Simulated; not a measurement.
Reactions of CH₃ClMoO₂, SMILES `[CH3][Mo](=[O])(=[O])[Cl]`.

Calculated with an electronic-structure code (gas phase, PBE0-D4/def2-TZVP geometries, no zero-point term in ΔE). CCSD(T)/CBS adds triple-zeta CCSD(T) − MP2 to the extrapolated MP2 energy (def2 sets, frozen cores). This one scheme is used for every species. Functionals use def2-TZVPP. Elements past krypton have def2 core potentials. For Mo outer-core shells are correlated without core-valence functions, which leaves a few kJ/mol of doubt a bond. Each species was taken in one conformer, which may not be the lowest.

```
                                                               reaction  PBE0-D4 (kcal/mol)  CCSD(T)/CBS(def2) (kcal/mol)
    `[CH3][Mo](=[O])(=[O])[Cl]` + H–F → `[O]=[Mo](=[O])([F])[Cl]` + CH₄               -30.1                         -27.5
  `[CH3][Mo](=[O])(=[O])[Cl]` + H₂O → `[CH3][Mo](=[O])(=[O])[OH]` + HCl                 7.9                           9.0
`[CH3][Mo](=[O])(=[O])[Cl]` + HCl → molybdenum dichloride dioxide + CH₄               -32.4                         -31.5
 `[CH3][Mo](=[O])(=[O])[Cl]` + CH₄ → `[CH3][Mo]([CH3])(=[O])=[O]` + HCl                37.2                          37.4
   `[CH3][Mo](=[O])(=[O])[Cl]` + H–F → `[CH3][Mo](=[O])(=[O])[F]` + HCl                 1.8                           3.5
 `[CH3][Mo](=[O])(=[O])[Cl]` + NH₃ → `[CH3][Mo]([NH2])(=[O])=[O]` + HCl                13.3                          13.7
   `[CH3][Mo](=[O])(=[O])[Cl]` + H₂O → `[O]=[Mo](=[O])([OH])[Cl]` + CH₄               -25.3                         -23.2
```

Largest T1 diagnostic: 0.025, for `[CH3][Mo]([CH3])(=[O])=[O]`, so its coupled-cluster energy is less sure.

Wall-clock times of runs on species here (2 to 11 atoms): PBE0-D4/def2-TZVPP single point (13 runs), 0.15 to 11 s each on 2 to 4 threads; CCSD(T)/def2-TZVPP single point (13 runs), 0.25 s to 3.5 min each on 2 to 4 threads, plus one NVIDIA H100 GPU for one of the runs. They ran on various AMD EPYC, Arm Neoverse and Intel Xeon processors (where recorded). Some hosts and some GPUs were shared with other jobs. The program was a development build.
